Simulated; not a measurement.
Reactions of H₄O₂SSi, SMILES `O[SiH](O)S`.

Program: an electronic-structure code. Geometries: PBE0-D4/def2-TZVP. ΔE: electronic, gas phase. CCSD(T)/CBS adds triple-zeta CCSD(T) − MP2 to the extrapolated MP2 energy (def2 sets, frozen cores). This one scheme is used for every species. Functionals use def2-TZVPP. One conformer a species, not always the lowest. Close contacts that the SMILES don't draw, and that count in the energies: S···Al 2.49 Å in `O[SiH]([AlH2])S`.

```
                                                                 reaction  PBE0-D4 (eV)  MP2/CBS(def2) (eV)
                               `O[SiH](O)S` + CH₃SH → `CS[SiH](O)S` + H₂O          0.34                0.34
                  `O[SiH](O)S` + `N=C[SiH3]` → `O[SiH]([SiH3])S` + `N=CO`          0.79                1.15
                                            `O[SiH](O)S` → H₂O + `O[Si]S`          2.60                2.74
                        `O[SiH](O)S` + `[AlH3]` → `O[SiH]([AlH2])S` + H₂O          0.85                1.11
                    `O[SiH](O)S` + `NC1CCCC1` → `N[SiH](O)S` + `OC1CCCC1`          0.51                0.57
`O[SiH](O)S` + `F[SiH](F)S[SiH2]Cl` → `O[SiH](O)S[SiH2]Cl` + `F[SiH](F)S`         -0.06               -0.06
                              `O[SiH](O)S` + `C=C` → `C=C[SiH](O)O` + H₂S          0.60                0.61
      `O[SiH](O)S` + `C[Si](Cl)(Cl)Cl` → `C[SiH](O)O` + `S[Si](Cl)(Cl)Cl`          0.18                0.17
```

**Question.** Give the CCSD(T)/CBS values in the same order. (Estimate.)

**Answer.** Computed: 0.40, 1.09, 2.59, 1.06, 0.54, -0.06, 0.58, 0.18 eV.

Largest T1 diagnostic: 0.015, for `O[Si]S`.

Wall-clock times of runs on species here (3 to 17 atoms): PBE0-D4/def2-TZVPP single point (22 runs), 0.2 to 15 s each on 2 to 4 threads, plus one NVIDIA H100 GPU for 2 of the runs; PBE0-D4/def2-TZVP vibrational analysis (20 runs), 0.8 s to 2.8 min each on 2 to 4 threads, plus one NVIDIA H100 GPU for 2 of the runs. They ran on various AMD EPYC, Arm Neoverse and Intel Xeon processors (where recorded). Some hosts and some GPUs were shared with other jobs. The program was a development build.
